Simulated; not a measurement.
Ts I, 117 electrons, occupied as [Rn] 5f14 6d10 7s2 7p5 (a chosen configuration; the ground configuration is not known). All-electron calculation, scalar-relativistic Kohn-Sham, PBEsol, spin-polarised, spherical densities, point nucleus; open shells are filled with parallel spins first (spin-orbit coupling, left out, can overturn this in heavy ions). Program: a radial shooting solver on a logarithmic mesh with Libxc functionals.

Local quantities along the radius. ELF = 1/(1 + alpha^2) is the electron localisation function; alpha = (tau - tau_W)/tau_unif compares the Pauli kinetic energy density with that of the uniform gas (summed over spins). tau is taken from the large components.

r (bohr)    ELF    alpha
0.001114  1.000  0.01836
0.001533  0.999  0.02706
0.002095  0.998  0.04210
0.002885  0.995  0.07218
0.003973  0.981   0.1379
0.005428  0.922   0.2903
0.007475  0.694   0.6637
0.01029   0.382    1.273
0.01406   0.360    1.334
0.01937   0.611   0.7977
0.02646   0.760   0.5618
0.03644   0.625   0.7743
0.05018   0.350    1.362
0.06855   0.546   0.9119
0.0944    0.678   0.6890
0.13      0.368    1.311
0.1776    0.561   0.8851
0.2446    0.656   0.7243
0.3368    0.298    1.536
0.4601    0.623   0.7787
0.6337    0.527   0.9473
0.8727    0.463    1.077
1.192     0.560   0.8868
1.642     0.465    1.072
2.261     0.490    1.021
3.089     0.583   0.8460
4.254     0.441    1.127
5.858     0.099    3.009
8.003     0.004    15.22

On this mesh the ELF has minima near r = 0.012, 0.050, 0.13, 0.34, 0.74, 1.9 bohr, which separate the shells, and maxima near 0.026 (0.76), 0.094 (0.68), 0.21 (0.69), 0.54 (0.63), 1.2 (0.56), 3.1 (0.58).

Run time: the run behind this needed 0.48 s of wall time on one thread (processor not recorded).
